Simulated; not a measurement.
Ag(CO)(SeMe) (C2H3AgOSe), relaxed as a triplet with UKS PBE-D4/def2-SVP, starting from the PBE-D4/def2-SVP geometry of the neutral singlet. Force threshold 0.02 eV/Å.

In the def2 sets Ag takes a core potential; there is no spin–orbit coupling. The relaxation made no stability test and no search for a lower SCF solution. At PBE-D4/def2-SVP a singlet of charge 0 lies 2.36 eV below the triplet, each at its own geometry.

Start:

Cartesian coordinates in Å:
```
Ag 0.1908 -1.5341 0.0939
C 0.7322 -3.0004 -1.1599
O 1.0468 -3.8173 -1.9018
Se -0.4639 0.1985 1.6440
C -0.3826 1.8036 0.4791
H 0.6383 1.9583 0.0855
H -0.6588 2.6661 1.1147
H -1.1027 1.7255 -0.3555
```

```json
{"step": "1", "energy (eV)": "-73491.3936", "largest force component (eV/Å)": "1.881", "SCF passes": "22"}
{"step": "2", "energy (eV)": "-73491.4647", "largest force component (eV/Å)": "0.286", "SCF passes": "26"}
{"step": "3", "energy (eV)": "-73491.4784", "largest force component (eV/Å)": "0.185", "SCF passes": "27"}
{"step": "4", "energy (eV)": "-73491.4888", "largest force component (eV/Å)": "0.244", "SCF passes": "25"}
{"step": "5", "energy (eV)": "-73491.5026", "largest force component (eV/Å)": "0.458", "SCF passes": "25"}
{"step": "6", "energy (eV)": "-73491.5204", "largest force component (eV/Å)": "0.550", "SCF passes": "25"}
{"step": "7", "energy (eV)": "-73491.5420", "largest force component (eV/Å)": "0.609", "SCF passes": "23"}
{"step": "8", "energy (eV)": "-73491.5652", "largest force component (eV/Å)": "0.623", "SCF passes": "23"}
{"step": "9", "energy (eV)": "-73491.5940", "largest force component (eV/Å)": "3.110", "SCF passes": "29"}
{"step": "10", "energy (eV)": "-73491.6586", "largest force component (eV/Å)": "0.814", "SCF passes": "24"}
{"step": "11", "energy (eV)": "-73491.6752", "largest force component (eV/Å)": "0.523", "SCF passes": "24"}
{"step": "13", "energy (eV)": "-73491.6874", "largest force component (eV/Å)": "0.045", "SCF passes": "25"}
{"step": "15", "energy (eV)": "-73491.6879", "largest force component (eV/Å)": "0.009", "SCF passes": "26"}
{"step": "17", "energy (eV)": "-73491.6880", "largest force component (eV/Å)": "0.014", "SCF passes": "26"}
{"step": "19", "energy (eV)": "-73491.6891", "largest force component (eV/Å)": "0.291", "SCF passes": "25"}
{"step": "21", "energy (eV)": "-73491.6932", "largest force component (eV/Å)": "0.542", "SCF passes": "26"}
{"step": "23 (rejected)", "energy (eV)": "-73491.6214", "largest force component (eV/Å)": "2.751", "SCF passes": "31"}
{"step": "25", "energy (eV)": "-73491.7282", "largest force component (eV/Å)": "0.136", "SCF passes": "29"}
{"step": "27", "energy (eV)": "-73491.7329", "largest force component (eV/Å)": "0.068", "SCF passes": "23"}
{"step": "29", "energy (eV)": "-73491.7350", "largest force component (eV/Å)": "0.174", "SCF passes": "24"}
{"step": "31", "energy (eV)": "-73491.7358", "largest force component (eV/Å)": "0.014", "SCF passes": "26"}
```

Force components are those of the run's own axes.

End:

Cartesian coordinates in Å:
```
Ag 0.575 -1.520 0.169
C 0.426 -3.060 -1.284
O 1.141 -3.793 -1.854
Se -0.702 0.222 1.585
C -0.391 1.821 0.506
H 0.659 1.854 0.159
H -0.652 2.717 1.098
H -1.057 1.759 -0.379
```

By distances, no bond broke or formed. The bond that changes most is Ag1–Se4, from 2.42 to 2.58 Å (atoms count from 1).

The force fell under the threshold at step 15, but the optimiser went on and released 0.048 eV more. No frequencies were taken in this run, so the end may be a saddle point.

It took 55 s on 4 threads of Arm Neoverse V1 on a shared host.
